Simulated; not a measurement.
A set of 12 reactions (atomization), with CCSD(T)/CBS values in kJ/mol:

```
                                               reaction      ΔE
                               `CSS` → C• + 4 H• + 2 S•  2249.8
                  `[CH2]C(F)(F)F`• → 2 C• + 3 F• + 2 H•  2703.2
                      `FC1=CB1` → B• + 2 C• + F• + 2 H•  2512.2
                        `N[Si]F` → F• + 2 H• + N• + Si•  1832.2
            `C[SiH2][SiH2]Cl` → C• + Cl• + 7 H• + 2 Si•  3580.9
                `[SiH3]/C=C\S` → 2 C• + 6 H• + S• + Si•  3488.3
 `CC[O][Al]([Cl])[Cl]` → Al• + 2 C• + 2 Cl• + 5 H• + O•  4225.8
            `C[SiH](F)CO` → 2 C• + F• + 7 H• + O• + Si•  4543.9
               `C[Si](C)(C)N` → 3 C• + 11 H• + N• + Si•  6004.6
`CO[Si]([SiH3])(Cl)Cl` → C• + 2 Cl• + 6 H• + O• + 2 Si•  4163.0
         `CB1O[SiH]1N` → B• + C• + 6 H• + N• + O• + Si•  4228.2
                 `CB1C[SiH2]1` → B• + 2 C• + 7 H• + Si•  3942.7
```

Isolated molecules relaxed with PBE0-D4/def2-TZVP; ΔE leaves out vibrations. CCSD(T)/CBS is the MP2 limit (def2-TZVPP, def2-QZVPP) plus CCSD(T) − MP2 in def2-TZVPP, frozen cores. Small cases extrapolate CCSD(T) itself. Functionals use def2-TZVPP. B3LYP here is the variant with VWN-RPA as its local correlation; programs differ in this. Open shells (•) are unrestricted, without spin–orbit coupling. Spin–orbit coupling would lower the free atoms: a little for Al, B, C, Cl, F, O, S, Si. One conformer a species, not always the lowest.

Q: Give the mean, mean absolute and largest difference (level minus CCSD(T)/CBS, kJ/mol) for: PBE-D4, r2SCAN-D4, B3LYP-D4, ωB97X-V, B2PLYP, r2SCAN, PBE0, B3LYP, MP2/def2-TZVPP, SCS-MP2/def2-TZVPP, CCSD/def2-TZVPP, CCSD(T)/def2-TZVPP, HF/def2-QZVPP, HF/CBS(def2). (An estimate is asked.)

A: Computed: 
| level | mean | mean absolute | largest |
| --- | --- | --- | --- |
| PBE-D4 | 62.4 | 64.7 | 139.3 |
| r2SCAN-D4 | 15.7 | 20.9 | 55.2 |
| B3LYP-D4 | -3.4 | 15.5 | -36.7 |
| ωB97X-V | 14.5 | 14.5 | 29.5 |
| B2PLYP | -41.0 | 42.1 | -78.0 |
| r2SCAN | 10.7 | 20.0 | 53.4 |
| PBE0 | -11.9 | 30.9 | 61.9 |
| B3LYP | -35.7 | 37.9 | -91.0 |
| MP2/def2-TZVPP | -39.9 | 50.7 | -110.7 |
| SCS-MP2/def2-TZVPP | -57.3 | 57.3 | -98.2 |
| CCSD/def2-TZVPP | -148.3 | 148.3 | -207.7 |
| CCSD(T)/def2-TZVPP | -96.8 | 96.8 | -143.0 |
| HF/def2-QZVPP | -946.5 | 946.5 | -1499.4 |
| HF/CBS(def2) | -945.6 | 945.6 | -1498.1 |

The largest T1 diagnostic in the set is 0.018, for Al• (customary mark 0.045).

CCSD(T)/CBS is a level of theory with its own doubt, and the functionals carry their triple-zeta basis error, so these figures describe this set and don't rank the functionals.

Wall times of runs on species here (5 to 16 atoms): PBE-D4/def2-TZVPP single point (12 runs), 0.7 to 15 s each on 2 to 8 threads; B3LYP-D4/def2-TZVPP single point (12 runs), 0.85 to 32 s each on 2 to 8 threads; wB97X-V/def2-TZVPP single point (12 runs), 1.9 to 40 s each on 2 to 8 threads; MP2/def2-QZVPP single point (10 runs), 3.1 to 32 s each on 2 to 8 threads, plus one NVIDIA H100 GPU for one of the runs; CCSD(T)/def2-TZVPP single point (12 runs), 5.5 s to 7.4 min each on 2 to 8 threads, plus one NVIDIA H100 GPU for 2 of the runs; PBE0-D4/def2-TZVP vibrational analysis (9 runs), 20 s to 7.8 min each on 2 to 8 threads. They ran on various AMD EPYC, Arm Neoverse and Intel Xeon processors (where recorded). Some hosts and some GPUs were shared with other jobs. The program was a development build.
